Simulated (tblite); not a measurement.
C₅H₄Cl₄Si.
Bonds: Cl1–C2, C2–C3 (double), C3–C4, C4–C5 (double), C5–C6, C6–Cl7, C6–Cl8, C6–Cl9, C5–Si10, C2–Si10. Hydrogens: H11 on C3; H12 on C4; H13, H14 on Si10.

Computed with GFN2-xTB (tblite), gas phase: L-BFGS steps from a force-field or distance-geometry start until the largest atomic force falls under 0.01 eV/Å.

Geometry at step 6:
```
atom  x, y, z in Å
Cl1    -3.5755    0.6317   -0.6661
C2     -1.9499    0.4073   -0.2020
C3     -1.4633    0.7146    1.0128
C4     -0.0488    0.4401    1.1800
C5      0.5891   -0.0504    0.1047
C6      1.9935   -0.4533    0.0490
Cl7     2.8394    0.3999   -1.2769
Cl8     2.0603   -2.2086   -0.3436
Cl9     2.9094   -0.1627    1.5364
Si10   -0.6092   -0.3203   -1.3355
H11    -2.0387    1.1296    1.8260
H12     0.4476    0.6401    2.1197
H13    -0.2931    0.5676   -2.4456
H14    -0.8616   -1.7361   -1.5812
```

Q: Give the atomic forces at this geometry.

A: 
```tsv
atom	Fx (eV/Å)	Fy (eV/Å)	Fz (eV/Å)
Cl1	-0.089	0.047	0.071
C2	-0.043	0.037	0.106
C3	0.028	-0.036	-0.094
C4	0.008	0.059	-0.047
C5	0.056	-0.123	0.074
C6	0.049	-0.046	-0.071
Cl7	-0.032	0.023	-0.031
Cl8	0.086	0.050	0.086
Cl9	0.028	-0.068	0.043
Si10	0.054	0.056	0.089
H11	0.005	-0.008	-0.042
H12	-0.125	0.015	-0.021
H13	-0.044	-0.075	-0.073
H14	0.019	0.070	-0.089
```

The largest, 0.15 eV/Å, acts on C5; the rms over all components is 0.063 eV/Å. The forces sum to zero within rounding, as they must for an isolated molecule in no field.

Q: Give the force on C5 in Eh/bohr and in nN.

A: 0.154 eV/Å ÷ 51.422 = 0.00300 Eh/bohr, and 0.154 eV/Å × 1.602 = 0.25 nN.

Q: How far is this geometry from the end of the optimisation?

A: 0.021 eV above it, and 0.044 Å rms away after alignment. The bonds farthest from their final lengths, with half the difference of the two atoms' forces along the bond (positive lengthens):

| bond | now (Å) | final (Å) | force along bond (eV/Å) |
| --- | --- | --- | --- |
| C6–Cl8 | 1.800 | 1.792 | -0.06 |
| C6–Cl9 | 1.771 | 1.776 | +0.04 |
| C2–Si10 | 1.900 | 1.906 | +0.04 |
| C5–Si10 | 1.893 | 1.897 | -0.02 |
| C5–C6 | 1.462 | 1.465 | -0.01 |
| C3–C4 | 1.451 | 1.448 | -0.02 |

The angle farthest from its final value is H13–Si10–H14, 120.1° against 115.7°.

What follows is the cost of the whole relaxation. Hardware: Arm Neoverse V2, one thread, no GPU (shared host). Cost: 0.38 s of wall time.
